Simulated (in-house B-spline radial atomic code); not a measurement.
The outermost shell (largest non-relativistic mean radius) with and without relativity; Dirac values are averaged over j. Computed with an all-electron radial atomic-structure program (B-spline basis): non-relativistic Hartree-Fock and Dirac-Hartree-Fock, averages of the configuration (point nuclei without relativity, finite nuclei with it).

For ions that NIST doesn't list, the configuration is carried over from the isoelectronic series.

| ion | configuration | outermost shell | radius non-relativistic (bohr) | radius Dirac (bohr) | radius change (%) | level non-relativistic (eV) | level Dirac (eV) | spin-orbit splitting (eV) |
| --- | --- | --- | --- | --- | --- | --- | --- | --- |
| F3+ | [He] 2s2 2p2 | 2s | 0.87986 | 0.87874 | -0.12659 | -102.207 | -102.34 | - |
| V3+ | [Ar] 3d2 | 3d | 1.1635 | 1.168 | 0.39192 | -46.080 | -45.83 | 0.072111 |
| Fe3+ | [Ar] 3d5 | ? | ? | ? | ? | ? | ? | ? |
| Se3+ | [Ar] 3d10 4s2 4p1 | 4p | 1.9121 | 1.9035 | -0.45137 | -41.930 | -42.03 | 0.54887 |
| Rb3+ | [Ar] 3d10 4s2 4p4 | 4p | 1.5908 | 1.5824 | -0.52878 | -52.944 | -53.098 | 1.099 |
| Tc3+ | [Kr] 4d4 | 4d | 1.5015 | 1.5144 | 0.85594 | -42.085 | -41.534 | 0.32498 |
| Cs3+ | [Kr] 4d10 5s2 5p4 | ? | ? | ? | ? | ? | ? | ? |
| Ce3+ | [Xe] 4f1 | ? | ? | ? | ? | ? | ? | ? |
| Yb3+ | [Xe] 4f13 | 5p | 1.4515 | 1.4005 | -3.5098 | -61.799 | -64.203 | 7.0112 |
| Lu3+ | [Xe] 4f14 | 5p | 1.433 | 1.3801 | -3.6901 | -62.582 | -65.179 | 7.4522 |
| Pb3+ | [Xe] 4f14 5d10 6s1 | 6s | 2.3941 | 2.144 | -10.446 | -36.003 | -40.832 | - |
| Cm3+ | [Rn] 5f7 | 6p | 1.7545 | 1.6438 | -6.3099 | -52.406 | -56.867 | 13.369 |
| Cf3+ | [Rn] 5f9 | 6p | 1.7065 | 1.5882 | -6.9278 | -53.903 | -59.153 | 15.262 |
| Lv3+ | [Rn] 5f14 6d10 7s2 7p1 | 7p | 2.7392 | 2.5235 | -7.8726 | -30.726 | -33.215 | 9.7055 |

Problem. Fill in the row of Fe3+.

Solution. outermost shell: 3d; radius non-relativistic (bohr): 0.9741; radius Dirac (bohr): 0.97787; radius change (%): 0.38728; level non-relativistic (eV): -53.755; level Dirac (eV): -53.43; spin-orbit splitting (eV): 0.17428.

Problem. Fill in the row of Cs3+.

Solution. outermost shell: 5p; radius non-relativistic (bohr): 1.9527; radius Dirac (bohr): 1.929; radius change (%): -1.2144; level non-relativistic (eV): -44.346; level Dirac (eV): -44.694; spin-orbit splitting (eV): 2.0451.

Problem. Fill in the row of Ce3+.

Solution. outermost shell: 5p; radius non-relativistic (bohr): 1.7511; radius Dirac (bohr): 1.725; radius change (%): -1.4863; level non-relativistic (eV): -51.188; level Dirac (eV): -51.775; spin-orbit splitting (eV): 3.0737.

Time and hardware: 28 timed runs behind this took 0.03 to 2.3 s of wall time each (median 0.51 s), on one thread (processor not recorded).
